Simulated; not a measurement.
Results of a calculation; reference values are marked as such.
Polarisability of the francium ion Fr7+, [Hg], at imaginary frequency. Level of theory: scalar-relativistic Kohn-Sham, LDA (Slater exchange, VWN5 correlation), spin-polarised, spherical densities, finite nucleus; Fermi nuclear charge, rms radius 5.6951 fm (a radial shooting solver on a logarithmic mesh with Libxc functionals). Response by self-consistent Sternheimer equations with the Hartree and adiabatic LDA kernel, the relativistic mass of each level held fixed and spin-orbit coupling left out.

w (hartree),alpha1(iw) (bohr^3),alpha2(iw) (bohr^5)
0.00266,3.741,5.534
0.0143,3.740,5.533
0.0360,3.737,5.531
0.0697,3.726,5.526
0.118,3.698,5.512
0.186,3.638,5.480
0.280,3.519,5.414
0.413,3.303,5.281
0.605,2.955,5.025
0.892,2.474,4.554
1.35,1.918,3.775
2.12,1.352,2.707
3.59,0.8043,1.582
6.94,0.3441,0.6694
17.5,0.08837,0.1464

Static values: alpha1 = 3.741 bohr^3 (0.5543 angstrom^3; uncoupled 6.672), alpha2 = 5.534 bohr^5, alpha3 = 20.66 bohr^7. C6 = 15.77, C8 = 138.4, triple-dipole C9 = 39.37 atomic units. One-pole (London) frequency 4 C6 / (3 alpha1^2) = 1.503 hartree, against 3.790 for minus the highest occupied eigenvalue.

The run behind this took 1.3 s (wall time) on one thread (processor not recorded).
